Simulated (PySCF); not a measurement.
Cost against size for one kind of job: PySCF 2.14.0, PBE0-D3(BJ)/def2-SVP geometry optimisation, gas phase; work: geometry optimisation from a GFN2-xTB start shaken at random. Hardware: one thread of an Arm Neoverse V2, on a shared host. Other jobs ran on the host; a repeat could differ by tens of per cent or more. Peak memory is the resident size of the whole Python process, interpreter and libraries included.

| species (SMILES) | atoms | electrons | basis functions | SCF cycles | gradient evaluations | wall time | peak memory |
| --- | --- | --- | --- | --- | --- | --- | --- |
| COB(O)P | 11 | 48 | 104 | 106 | 16 | 50 s | 0.43 GiB |
| N[SiH2]C#C[SiH3] | 12 | 54 | 113 | 50 | 7 | 32 s | 0.45 GiB |
| C[NH][GeH2][PH2] | 12 | 68 | 118 | 44 | 7 | 40 s | 0.51 GiB |
| FC(F)(F)C=C1C=C1 | 11 | 60 | 127 | 64 | 10 | ? | ? |
| N#C[Si@H]([SiH3])[GeH3] | 12 | 80 | 131 | 47 | 7 | 48 s | 0.52 GiB |
| C=CP(C#CC)C(F)(F)F | 16 | 84 | 174 | 60 | 8 | 2.3 min | 0.74 GiB |
| C=CCn1ncc([SiH3])n1 | 18 | 74 | 175 | 44 | 6 | 99 s | 0.72 GiB |
| CC(C)(C)CC(=O)O[SiH3] | 23 | 80 | 200 | 84 | 12 | ? | ? |
| [CH3][Tc](<-[C-]#[O+])(<-[C-]#[O+])(<-[C-]#[O+])(<-[C-]#[O+])<-[C-]#[O+] | 15 | 122 | 200 | 70 | 8 | 4.3 min | 1.2 GiB |
| CC(C)(C)[SiH2][SiH2][SiH2][SiH3] | 26 | 98 | 218 | 102 | 17 | 8.7 min | 1.2 GiB |

Problem. Estimate the withheld figures.

Solution. `FC(F)(F)C=C1C=C1`: 60 s, 0.50 GiB; `CC(C)(C)CC(=O)O[SiH3]`: 3.6 min, 0.94 GiB.

Problem. With all rows, how does the wall time grow with the number of basis functions N?

Solution. A straight line through log(time) against log(N) has slope 3.2 between N = 104 and 218, and the rows scatter about it by a factor of about 1.4 (standard error of the fit). This is a fit to these rows, whose iteration counts differ, not the method's formal scaling.

Problem. Which species took longest, and how many times the shortest run?

Solution. `CC(C)(C)[SiH2][SiH2][SiH2][SiH3]`, at 8.7 min: about 16 times the shortest (32 s).
